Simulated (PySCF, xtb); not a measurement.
B(H)3(OH2) (BH5O), SMILES B.O (of its parts, which are bonded in the computed structure), neutral, multiplicity 1.

Harmonic wavenumbers (cm⁻¹) from GFN2-xTB (xtb) at its own minimum, in rising order: 226, 454, 618, 677, 906, 909, 1123, 1238, 1239, 1440, 2448, 2541, 2550, 3562, 3566.

Task: What does B3LYP-D3(BJ)/def2-TZVP (PySCF 2.14.0) give at its own minimum? (The exact figures need the calculation; the answer reports its results.)

Result: 163, 438, 588, 635, 932, 1008, 1184, 1193, 1195, 1627, 2478, 2547, 2577, 3747, 3842. Paired by order, the mean absolute difference is 76 cm⁻¹ and the zero-point energies are 33.6 and 34.5 kcal/mol.
